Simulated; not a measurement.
Cm XXIV, configuration [Xe] 4f14 5d5 (the NIST ground configuration). All-electron calculation, scalar-relativistic Kohn-Sham, PBE, spin-polarised, spherical densities, finite nucleus; open shells are filled with parallel spins first (spin-orbit coupling, left out, can overturn this in heavy ions); Fermi nuclear charge, rms radius 5.8153 fm. Program: a radial shooting solver on a logarithmic mesh with Libxc functionals.

Radial electron density D(r) = 4 pi r^2 rho(r):

r (bohr),D(r) (e/bohr),spin D(r)
0.0008839,23.69,-0.000387
0.001013,28.09,-0.000456
0.00116,33.18,-0.000535
0.001319,38.65,-0.000618
0.001511,45.23,-0.000717
0.001717,52.18,-0.000819
0.001967,60.34,-0.000936
0.002254,69.28,-0.00106
0.002562,78.31,-0.00118
0.002935,88.38,-0.00131
0.003336,98.09,-0.00142
0.003821,108.3,-0.00153
0.004378,118.0,-0.00162
0.004976,126.1,-0.00168
0.005701,133.2,-0.00171
0.006479,137.9,-0.00169
0.007423,140.5,-0.00162
0.008505,140.3,-0.00145
0.009666,137.7,-0.00115
0.01107,133.2,-0.000510
0.01259,128.4,0.000684
0.01442,124.2,0.00324
0.01652,122.9,0.00839
0.01878,126.0,0.0177
0.02151,134.7,0.0361
0.02445,147.5,0.0669
0.02801,164.0,0.123
0.03209,179.6,0.214
0.03648,189.1,0.346
0.04179,190.4,0.547
0.04788,182.0,0.815
0.05441,168.5,1.12
0.06234,155.4,1.45
0.07085,150.8,1.70
0.08118,157.5,1.79
0.093,172.3,1.60
0.1057,183.6,1.14
0.1211,182.0,0.505
0.1376,164.8,0.0386
0.1577,138.2,0.0705
0.1807,118.3,0.866
0.2053,115.5,2.11
0.2352,125.8,3.24
0.2674,134.1,3.37
0.3063,127.8,2.24
0.3509,104.6,0.575
0.3989,77.29,-0.0577
0.457,54.69,1.44
0.5194,43.33,4.69
0.595,37.36,8.39
0.6817,31.09,10.2
0.7748,22.69,9.24
0.8877,13.18,6.38
1.009,6.315,3.49
1.156,2.230,1.40
1.324,0.5875,0.411
1.505,0.1238,0.0948
1.724,0.01646,0.0136
1.96,0.001675,0.00147

D(r) has 4 maxima, at r = 0.00785, 0.0398, 0.112, 0.274 bohr, and minima at 0.0161, 0.0703, 0.197 bohr, inside which lie 1.83, 10.78, 30.26 electrons.

Time and hardware: the calculation behind this took 0.25 s (wall time) on one thread (processor not recorded).
